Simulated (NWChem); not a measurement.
C$_{2}$H$_{3}$NO$_{2}$Si; SMILES O=C[Si@H]1N=CO1

```xyz
9

O      0.1021     2.6644     0.0319
C     -0.1696     1.5719     0.4948
Si     0.0315    -0.0384    -0.5560
N      1.1502    -1.2360     0.1738
C      0.0481    -1.8808     0.4193
O     -1.1162    -1.2955    -0.0408
H     -0.5067     1.4524     1.5737
H      0.0491     0.2421    -2.0247
H     -0.0675    -2.8427     0.9629
```
Atoms are numbered in this order, from 1.

Level: PBE-D3(BJ)/def2-SVP (NWChem), optimised geometry, unscaled harmonic frequencies. 

Task: List the harmonic frequencies with IR intensities, and the thermochemistry.

Result: 
```
frequency (cm⁻¹)  IR intensity (km/mol)
----------------  ---------------------
39                                  8.2
100                                 6.8
169                                 0.6
286                                 6.1
394                                32.5
580                                25.5
624                                 8.1
645                                38.5
706                                 2.7
761                               133.8
834                                26.0
902                                40.3
948                                18.3
1091                              138.4
1250                                2.6
1327                               12.9
1531                              128.6
1731                              128.7
2213                               89.6
2743                              109.1
3049                               27.5
```

```
Item                                                                               Result
-----------------------------------------------------------------------  ----------------
zero-point energy                                                           31.3 kcal/mol
thermal correction to the enthalpy at 298.15 K (with zero-point energy)     36.1 kcal/mol
heat capacity Cv                                                         21.7 cal/(mol K)
entropy at 298.15 K and 1 atm (symmetry number 1)                        82.6 cal/(mol K)
dipole moment                                                                      1.36 D
```

Rigid rotor and harmonic oscillator; modes under 100 cm⁻¹ make the entropy uncertain.
